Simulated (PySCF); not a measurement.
Intended: C₃H₄, triplet, geometry from GFN2-xTB (a higher spin typed on purpose: for a closed-shell molecule this is an excited state), MN15/3-21G run with PySCF.

PySCF was given this input:
```python
from pyscf import gto, scf, dft

mol = gto.Mole()
mol.atom = '''
C     1.27664606   -0.07083392    0.00490567
C    -0.00577091    0.28290431
C    -1.27384025   -0.06671398   -0.08801672
H     1.57945134   -0.97074324   -0.52820830
H     2.08233914    0.52877328    0.39780736
H    -2.10404977    0.53553578    0.24528379
H    -1.53995012   -0.96570430   -0.64185810
'''
mol.basis = '3-21g'
mol.charge = 0
mol.spin = 2
mol.verbose = 4
mol.build()

mf = dft.UKS(mol)
mf.xc = 'mn15'
mf.kernel()
```

What the program printed (banner, timings and long lists left out):

```
Traceback (most recent call last):
  File "input.py", line 17, in <module>
  File "site-packages/pyscf/gto/mole.py", line 2558, in build
  File "site-packages/pyscf/gto/mole.py", line 394, in format_atom
  File "site-packages/pyscf/gto/mole.py", line 394, in <listcomp>
  File "site-packages/pyscf/gto/mole.py", line 372, in str2atm
ValueError: Coordinates error in C    -0.00577091    0.28290431
```

Find the mistake and give the fix.

The z coordinate of atom 2 was lost. The program stops before any SCF cycle: `ValueError: Coordinates error in C    -0.00577091    0.28290431`. Mend: give three coordinates.
```diff
 mol.atom = '''
-C     1.27664606   -0.07083392    0.00490567
-C    -0.00577091    0.28290431
-C    -1.27384025   -0.06671398   -0.08801672
-H     1.57945134   -0.97074324   -0.52820830
-H     2.08233914    0.52877328    0.39780736
-H    -2.10404977    0.53553578    0.24528379
-H    -1.53995012   -0.96570430   -0.64185810
+    C     1.276646   -0.070834    0.004906
+    C    -0.005771    0.282904    0.170940
+    C    -1.273840   -0.066714   -0.088017
+    H     1.579451   -0.970743   -0.528208
+    H     2.082339    0.528773    0.397807
+    H    -2.104050    0.535536    0.245284
+    H    -1.539950   -0.965704   -0.641858
 '''
```
The mended run converges to -115.60461 Eh.
